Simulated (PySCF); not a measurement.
A species of formula C4H5F3 has this rotational fingerprint, computed with PBE0-D3(BJ)/def2-SVP geometry optimisation, gas phase (PySCF 2.14.0):

- Rotational constants: A = 4238, B = 1843, C = 1381 MHz
- Dipole components: |μa| = 1.40 D, |μb| = 1.10 D, |μc| = 0.26 D
- Inertial defect: -27.65 u·Å²
- κ: -0.68

Question: Which candidate fits, each taken in the one conformer that was computed?
A. `[F:1]/[CH:2]=[CH:3]/[CH2:4][CH:5]([F:6])[F:7]` with C2–C3–C4–C5 -120°, C3–C4–C5–F6 -60°
B. `[CH3:1][CH2:2][C:3]([F:4])=[C:5]([F:6])[F:7]` with C1–C2–C3–F4 58°
C. `FC(F)(F)C1CC1`
D. `C[C@]1(F)CC1(F)F` (1,1,2-trifluoro-2-methylcyclopropane)

Answer: B. It is CCC(F)=C(F)F, an asymmetric top, point group C1. The candidates at the same level (rigid rotor, commonest isotopes):

```json
{"SMILES": "F/C=C/CC(F)F", "A (MHz)": "5550", "B (MHz)": "1220", "C (MHz)": "1178", "μa (D)": "0.62", "μb (D)": "0.42", "μc (D)": "2.64", "Δ (u·Å²)": "-76.19", "point group": "C1", "rotor": "near-prolate asymmetric top"}
{"SMILES": "CCC(F)=C(F)F", "A (MHz)": "4238", "B (MHz)": "1843", "C (MHz)": "1381", "μa (D)": "1.40", "μb (D)": "1.10", "μc (D)": "0.26", "Δ (u·Å²)": "-27.65", "point group": "C1", "rotor": "asymmetric top"}
{"SMILES": "FC(F)(F)C1CC1", "A (MHz)": "4466", "B (MHz)": "2155", "C (MHz)": "2029", "μa (D)": "2.21", "μb (D)": "0.00", "μc (D)": "0.70", "Δ (u·Å²)": "-98.63", "point group": "Cs", "rotor": "asymmetric top"}
{"SMILES": "C[C@]1(F)CC1(F)F", "A (MHz)": "3668", "B (MHz)": "2546", "C (MHz)": "1966", "μa (D)": "1.10", "μb (D)": "1.47", "μc (D)": "1.29", "Δ (u·Å²)": "-79.15", "point group": "C1", "rotor": "asymmetric top"}
```

`F/C=C/CC(F)F` has B 34 % too low; `C[C@]1(F)CC1(F)F` has C 42 % too high; `FC(F)(F)C1CC1` has C 47 % too high. No structure here is proved a minimum.

Run times: 4 timed runs behind this (PBE0-D3(BJ)/def2-SVP geometry optimisation; inputs of 12 atoms) took 35 to 93 s of wall time each, on one thread of Arm Neoverse N1 or Arm Neoverse V2 (where recorded). Some hosts were shared with other jobs, which can slow a run.
